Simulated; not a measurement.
Born–Oppenheimer molecular dynamics of CH₉GeN (12 atoms, charge 0, multiplicity 1). It starts at the highest image of a converged band. Of that band: Neighbouring images differ by up to 2.7 eV, so the band resolves the path poorly. A vibrational analysis at the climbing image gives one clearly imaginary mode, 681i cm⁻¹: a first-order saddle point.

The calculation used an electronic-structure code, UHF/def2-SVP.

```json
{"ensemble": "NVE (velocity Verlet)", "time step": "0.5 fs", "steps asked": "200", "starting velocities drawn for": "100 K", "seed": "2884"}
```

Frames 2.5 fs apart, positions in Å, forces in eV/Å.

Velocities at 15 fs (Å/ps):

```
Ge -0.29 -0.13 -0.99
C 1.26 -2.78 -3.00
H -0.62 17.31 6.07
H 20.38 -7.51 4.32
H 7.79 -4.72 -0.49
H 2.40 -4.42 85.25
N -0.99 1.45 2.25
H -13.91 8.92 -16.79
H 7.63 -1.23 -3.44
H 4.88 1.92 4.90
H -2.26 2.16 -1.18
H -6.95 9.65 -2.96
```

```xyz
12
Properties=species:S:1:pos:R:3:forces:R:3 time_fs=15 energy_less_start_eV=-0.361 T=382
Ge -0.787 1.003 -0.253 -0.05 0.17 -2.11
C 0.594 -0.732 1.325 0.64 -1.54 -1.73
H -1.504 1.763 -1.401 -0.14 0.25 0.14
H -1.898 0.423 0.594 0.10 -0.25 0.14
H 0.195 1.979 0.372 0.03 -0.12 0.07
H 0.522 -0.749 -0.139 0.40 0.24 3.25
N 0.195 -0.278 -1.391 -0.17 0.64 -0.17
H 0.290 0.101 1.960 -0.04 -0.04 -0.05
H 0.112 -1.655 1.681 -0.28 0.28 0.05
H 1.657 -0.922 1.512 0.14 0.29 0.05
H 0.909 0.142 -1.983 -0.37 -0.11 0.36
H -0.328 -0.927 -1.957 -0.27 0.19 0.00
12
Properties=species:S:1:pos:R:3:forces:R:3 time_fs=17.5 energy_less_start_eV=-1.708 T=1408
Ge -0.788 1.003 -0.257 0.43 0.28 -3.37
C 0.599 -0.743 1.313 1.40 -1.35 0.77
H -1.510 1.813 -1.379 -0.18 0.16 0.40
H -1.847 0.396 0.611 -0.15 -0.32 0.32
H 0.214 1.963 0.373 -0.04 -0.15 0.14
H 0.540 -0.755 0.189 0.12 0.15 2.07
N 0.192 -0.273 -1.386 -0.85 0.91 -0.31
H 0.256 0.118 1.911 0.17 -0.48 -0.50
H 0.122 -1.652 1.675 -0.37 0.01 0.20
H 1.669 -0.907 1.526 -0.20 0.32 0.12
H 0.892 0.146 -1.977 -0.16 0.19 0.05
H -0.352 -0.896 -1.964 -0.18 0.29 0.10
12
Properties=species:S:1:pos:R:3:forces:R:3 time_fs=20 energy_less_start_eV=-0.593 T=570
Ge -0.788 1.003 -0.263 0.47 0.18 -3.15
C 0.612 -0.760 1.319 2.27 -1.33 17.53
H -1.526 1.871 -1.334 -0.17 -0.01 0.44
H -1.804 0.351 0.645 -0.09 -0.14 0.09
H 0.232 1.938 0.383 -0.07 -0.12 0.14
H 0.554 -0.750 0.464 -1.21 0.37 -16.17
N 0.185 -0.264 -1.382 -1.28 0.72 0.64
H 0.231 0.109 1.838 0.13 -0.13 0.13
H 0.110 -1.648 1.681 -0.24 -0.19 0.33
H 1.672 -0.875 1.548 0.05 0.10 0.28
H 0.867 0.161 -1.968 0.30 0.42 -0.30
H -0.388 -0.849 -1.965 -0.16 0.13 0.03
12
Properties=species:S:1:pos:R:3:forces:R:3 time_fs=22.5 energy_less_start_eV=-1.578 T=1319
Ge -0.788 1.003 -0.272 -0.06 0.42 -1.73
C 0.634 -0.784 1.382 -0.13 -0.88 -3.96
H -1.552 1.930 -1.264 -0.13 -0.17 0.23
H -1.765 0.297 0.683 0.11 0.17 -0.37
H 0.246 1.905 0.401 -0.08 -0.09 0.05
H 0.527 -0.736 0.130 0.96 -0.91 4.50
N 0.173 -0.251 -1.376 -0.95 1.26 -0.74
H 0.211 0.098 1.776 -0.22 0.76 1.11
H 0.084 -1.656 1.706 -0.01 -0.32 0.45
H 1.682 -0.837 1.587 0.72 -0.18 0.50
H 0.855 0.197 -1.972 -0.15 -0.02 0.09
H -0.433 -0.795 -1.965 -0.07 -0.05 -0.13
12
Properties=species:S:1:pos:R:3:forces:R:3 time_fs=25 energy_less_start_eV=-0.675 T=624
Ge -0.788 1.003 -0.282 -0.35 0.60 -0.38
C 0.656 -0.812 1.435 -0.55 0.19 -4.11
H -1.586 1.979 -1.181 -0.11 -0.23 -0.06
H -1.720 0.253 0.701 0.08 0.30 -0.61
H 0.255 1.868 0.422 -0.05 0.01 -0.06
H 0.545 -0.768 -0.032 0.97 -0.86 4.89
N 0.157 -0.234 -1.373 -0.85 1.14 -1.29
H 0.185 0.119 1.773 0.49 -0.61 0.61
H 0.060 -1.679 1.758 0.62 0.20 0.30
H 1.726 -0.809 1.655 -0.23 -0.37 0.41
H 0.835 0.234 -1.972 -0.27 -0.30 0.29
H -0.481 -0.742 -1.971 0.23 -0.07 0.00
12
Properties=species:S:1:pos:R:3:forces:R:3 time_fs=27.5 energy_less_start_eV=-1.418 T=1199
Ge -0.789 1.004 -0.293 -0.16 0.59 -0.22
C 0.675 -0.839 1.466 0.05 0.51 -3.61
H -1.627 2.015 -1.101 -0.11 -0.17 -0.19
H -1.672 0.226 0.684 -0.20 0.16 -0.35
H 0.261 1.831 0.440 0.01 0.12 -0.04
H 0.621 -0.851 0.104 0.58 -0.44 5.29
N 0.137 -0.211 -1.376 -1.25 0.67 -0.96
H 0.185 0.108 1.806 0.77 -1.17 0.09
H 0.070 -1.693 1.827 0.80 0.29 0.14
H 1.757 -0.803 1.747 -1.03 -0.49 0.14
H 0.803 0.255 -1.960 0.24 0.03 -0.25
H -0.516 -0.693 -1.978 0.30 -0.09 -0.05
12
Properties=species:S:1:pos:R:3:forces:R:3 time_fs=30 energy_less_start_eV=-2.394 T=1926
Ge -0.789 1.006 -0.303 0.05 0.75 -0.19
C 0.696 -0.865 1.483 0.78 -0.03 6.57
H -1.673 2.041 -1.031 -0.03 -0.14 -0.22
H -1.636 0.207 0.648 -0.52 -0.13 0.11
H 0.268 1.802 0.456 0.02 0.18 -0.03
H 0.728 -0.958 0.515 0.00 -0.33 -5.53
N 0.112 -0.186 -1.382 -0.66 0.45 -0.40
H 0.226 0.036 1.846 0.00 0.12 -0.11
H 0.125 -1.692 1.906 0.35 -0.19 0.18
H 1.734 -0.825 1.848 -0.36 -0.43 0.16
H 0.783 0.277 -1.958 0.32 0.05 -0.28
H -0.535 -0.651 -1.989 0.04 -0.30 -0.26
12
Properties=species:S:1:pos:R:3:forces:R:3 time_fs=32.5 energy_less_start_eV=-2.400 T=1932
Ge -0.790 1.008 -0.314 -0.28 1.10 0.42
C 0.718 -0.888 1.533 0.98 -1.49 4.99
H -1.720 2.058 -0.974 0.14 -0.17 -0.25
H -1.630 0.182 0.616 -0.53 -0.17 0.24
H 0.276 1.782 0.469 -0.06 0.14 -0.11
H 0.852 -1.107 0.581 -0.03 -0.19 -4.84
N 0.084 -0.158 -1.390 0.27 0.33 -1.36
H 0.266 -0.026 1.880 -1.03 1.86 -0.16
H 0.200 -1.704 1.996 -0.40 -0.72 0.36
H 1.694 -0.872 1.962 1.07 -0.12 0.61
H 0.778 0.299 -1.971 -0.19 -0.31 0.21
H -0.550 -0.625 -2.013 0.06 -0.25 -0.12
12
Properties=species:S:1:pos:R:3:forces:R:3 time_fs=35 energy_less_start_eV=-1.777 T=1475
Ge -0.790 1.011 -0.325 -1.02 1.16 1.26
C 0.746 -0.919 1.614 1.78 -2.50 -2.97
H -1.759 2.066 -0.932 0.26 -0.18 -0.28
H -1.653 0.148 0.597 -0.17 0.11 -0.01
H 0.281 1.770 0.475 -0.13 0.08 -0.17
H 0.972 -1.266 0.314 -1.23 1.84 4.94
N 0.057 -0.130 -1.405 0.30 -0.37 -2.11
H 0.256 0.002 1.900 -0.09 0.01 -0.72
H 0.253 -1.751 2.103 -0.61 -0.22 -0.20
H 1.706 -0.926 2.106 0.70 0.25 -0.04
H 0.766 0.306 -1.975 -0.01 -0.16 0.11
H -0.561 -0.614 -2.043 0.21 -0.03 0.20
12
Properties=species:S:1:pos:R:3:forces:R:3 time_fs=37.5 energy_less_start_eV=-1.372 T=1164
Ge -0.792 1.015 -0.334 -1.66 1.00 1.75
C 0.782 -0.961 1.682 1.40 -1.35 -1.94
H -1.783 2.063 -0.907 0.27 -0.07 -0.32
H -1.686 0.120 0.577 0.19 0.38 -0.22
H 0.278 1.764 0.472 -0.10 0.08 -0.14
H 1.024 -1.323 0.310 -1.09 1.69 5.32
N 0.032 -0.103 -1.428 0.36 -0.84 -1.74
H 0.240 0.032 1.881 1.06 -2.03 -0.67
H 0.274 -1.810 2.197 -0.25 0.70 -0.84
H 1.756 -0.965 2.245 -0.63 0.44 -1.00
H 0.756 0.304 -1.974 0.51 0.15 -0.26
H -0.561 -0.606 -2.063 -0.04 -0.15 0.07
12
Properties=species:S:1:pos:R:3:forces:R:3 time_fs=40 energy_less_start_eV=-2.793 T=2251
Ge -0.795 1.020 -0.343 -1.90 0.83 1.70
C 0.825 -1.011 1.740 0.80 -0.89 -0.64
H -1.792 2.056 -0.901 0.18 0.10 -0.35
H -1.709 0.114 0.546 0.31 0.37 -0.15
H 0.269 1.762 0.461 0.03 0.09 -0.02
H 1.012 -1.283 0.615 -0.33 0.62 2.53
N 0.008 -0.079 -1.458 1.20 -0.62 -1.56
H 0.280 -0.045 1.826 0.60 -1.07 0.16
H 0.277 -1.833 2.247 -0.17 0.57 -0.61
H 1.776 -0.980 2.331 -0.55 0.36 -0.88
H 0.771 0.308 -1.984 0.05 -0.10 -0.01
H -0.564 -0.607 -2.080 -0.23 -0.27 -0.16
12
Properties=species:S:1:pos:R:3:forces:R:3 time_fs=42.5 energy_less_start_eV=-1.576 T=1339
Ge -0.799 1.025 -0.349 -1.66 0.80 1.18
C 0.871 -1.063 1.803 -1.94 1.55 13.86
H -1.789 2.056 -0.915 0.10 0.22 -0.32
H -1.715 0.129 0.506 0.15 0.11 0.15
H 0.262 1.766 0.447 0.14 0.08 0.07
H 0.999 -1.230 0.960 2.88 -3.68 -14.90
N -0.011 -0.058 -1.496 1.28 -0.70 -1.56
H 0.348 -0.174 1.780 -1.10 2.02 0.89
H 0.269 -1.825 2.262 -0.43 -0.39 0.19
H 1.769 -0.973 2.368 0.83 0.22 0.29
H 0.788 0.307 -1.997 -0.34 -0.28 0.09
H -0.578 -0.622 -2.104 0.10 0.05 0.06
```

Of the whole run (100 fs, mean temperature of the second half 1916 K): The conserved energy stayed within 3.3 meV per atom of its start (net change 0.88 meV per atom), so there is no drift, though single steps change it by up to 46 meV in the whole system, a sign of fast motions only just resolved. The kinetic energy rose, since the run started high on the potential surface and went downhill. It ends in pieces (CH4 + GeH5N), so much of that is their flight and rotation, not heat. A run of 0.1 ps of so small a system gives no equilibrium averages. The orbitals were unrestricted but ended closed-shell.

Run time: 6.2 min on 2 threads of Intel(R) Xeon(R) CPU @ 2.80GHz (Skylake/Cascade Lake), with other jobs on the host, peak memory 0.32 GiB.
